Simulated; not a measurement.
Consider the redistribution: `F[SiH2][SiH](Cl)Cl` + `[CH3][Nb](=[O])([OH])[OH]` → `O[SiH2][SiH](Cl)Cl` + `[CH3][Nb](=[O])([OH])[F]`.

Program: an electronic-structure code. Geometries: PBE0-D4/def2-TZVP. ΔE: electronic, gas phase. CCSD(T)/CBS is the MP2 limit (def2-TZVPP, def2-QZVPP) plus CCSD(T) − MP2 in def2-TZVPP, frozen cores. DFT in def2-TZVPP. HSE06 is defined as in plane-wave codes. def2 core potentials past Kr. For Nb outer-core shells are correlated without core-valence functions, which leaves a few kJ/mol of doubt a bond. One conformer a species, not always the lowest.

| level | ΔE (kcal/mol) | difference from CCSD(T)/CBS |
| --- | --- | --- |
| PBE-D4 | -1.0 | -2.1 |
| revPBE-D4 | -1.3 | -2.4 |
| B97M-V | -0.7 | -1.8 |
| r2SCAN0-D4 | -0.3 | -1.4 |
| HSE06-D4 | -0.5 | -1.6 |
| CAM-B3LYP-D4 | 0.1 | -1.0 |
| ωB97X-V | -0.4 | -1.5 |
| PBE | -0.9 | -2.0 |
| revPBE | -1.0 | -2.1 |
| BLYP | -0.1 | -1.2 |
| r2SCAN0 | -0.3 | -1.4 |
| MP2/def2-SVP | 0.4 | -0.7 |
| HF/def2-QZVPP | 1.1 | 0.0 |
| MP2/def2-QZVPP | 1.2 | 0.1 |
| SCS-MP2/def2-QZVPP | 1.1 | 0.0 |
| HF/CBS(def2) | 1.1 | 0.0 |
| CCSD(T)/CBS | 1.1 | 0 |

**Question.** What do rigid-rotor, harmonic-oscillator terms from PBE0-D4/def2-TZVP frequencies (298.15 K, 1 bar) make of the CCSD(T)/CBS value? (An estimate is asked.)

**Answer.** The calculation gave: ΔZPE = +0.2 kcal/mol, ΔH = +1.3 kcal/mol, ΔS = 1 J/(mol·K), ΔG = +1.2 kcal/mol. Modes under 50 cm⁻¹ make the entropy rough.

Largest T1 diagnostic among the species: 0.022, so the coupled-cluster value is less sure than usual.

Leaving LDA and LC-ωPBE aside and taking each functional with its dispersion term where it has one, the values, not all of them listed here, spread over 1.8 kcal/mol, from revPBE-D4 to BHLYP-D4.

CCSD(T)/CBS has its own doubt, a few kJ/mol and more with outer-core shells, so smaller differences from it don't rank the levels.

Wall-clock times of runs on species here (8 to 10 atoms): revPBE-D4/def2-TZVPP single point (4 runs), 1.6 to 2.6 s each; PBE0-D4/def2-TZVPP single point (4 runs), 2.1 to 4.4 s each; HSE06-D4/def2-TZVPP single point, 4.3 s; CCSD(T)/def2-SVP single point (4 runs), 2.2 to 15 s each; MP2/def2-QZVPP single point (4 runs), 13 to 21 s each; CCSD(T)/def2-TZVPP single point (4 runs), 59 s to 5.2 min each. They ran on 4 threads of Arm Neoverse V1 or Intel Xeon at 2.6 GHz (where recorded). Some hosts were shared with other jobs. The program was a development build.
